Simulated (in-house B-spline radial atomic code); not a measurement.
Whole-atom quantities along the 110-electron series, configuration [Rn] 5f14 6d9 7s1. Computed with a radial B-spline atomic code at the basis-set limit: non-relativistic Hartree-Fock, average of the configuration, point nuclei.

For ions that NIST doesn't list, the configuration is carried over from the isoelectronic series.

This level leaves out relativity, spin-orbit splitting included, which matters for heavy ions.

| ion | Z | E/Z² (Eh) | Σ<r²> (bohr²) | n(0)/Z³ (bohr⁻³) | Lamb diamagnetic shielding (ppm) | repulsion over attraction |
| --- | --- | --- | --- | --- | --- | --- |
| Ds | 110 | -3.2417 | 88.267 | 0.72597 | 15011.8 | 0.15671 |
| Rg+ | 111 | -3.2526 | 74.369 | 0.72619 | 15190.1 | 0.1562 |
| Cn2+ | 112 | -3.2634 | 66.198 | 0.7264 | 15367.7 | 0.15564 |
| Fl4+ | 114 | -3.2847 | 55.557 | 0.72683 | 15721.4 | 0.15443 |
| Mc5+ | 115 | -3.2952 | 51.671 | 0.72704 | 15897.8 | 0.15379 |
| Lv6+ | 116 | -3.3055 | 48.362 | 0.72725 | 16074 | 0.15313 |
| Ts7+ | 117 | -3.3158 | 45.488 | 0.72745 | 16249.9 | 0.15246 |
| Og8+ | 118 | -3.3259 | 42.954 | 0.72766 | 16425.7 | 0.15177 |

With what power of Z does the column «Σ<r²> (bohr²)» change over this range?

A fit of the logarithm of its size against log Z from Z = 110 to 118 has slope -9.86. Unscreened non-relativistic hydrogenic orbitals would give -2.

Timing: 8 timed runs behind this took 0.12 to 0.41 s of wall time each (median 0.14 s), on one thread (processor not recorded).
